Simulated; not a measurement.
The program was given this input:
Input:
```yaml
crystal:
  periodic: [false, false, false]
  atoms:
    - {symbol: Cl, position_ang: [-1.09131768, -1.27170277, 0.02712071]}
    - {symbol: C, position_ang: [0.00539435, 0.01040993, 0.30391846]}
    - {symbol: Cl, position_ang: [1.64601907, -0.31080857, -0.05437815]}
    - {symbol: Cl, position_ang: [-0.55660528, 1.57883724, -0.08000789]}
basis:
  gaussian:
    orbitals: 6-311G__.json
total_charge: -1
magnetization: {spin_polarized: false}
correlation: {method: mp2}
```
The basis file holds 6-311G** in the JSON format of the Basis Set Exchange, with Cartesian d shells on chlorine and spherical ones on carbon. Core orbitals are not correlated.

**Question.** Predict the number of basis functions from MP2/6-311G** in the program.

**Answer.** 99

**Question.** Give the MP2 correlation energy at the level MP2/6-311G**.

**Answer.** -0.5594 Eh

A gas-phase anion may not be bound at this level; its values then depend on the basis.
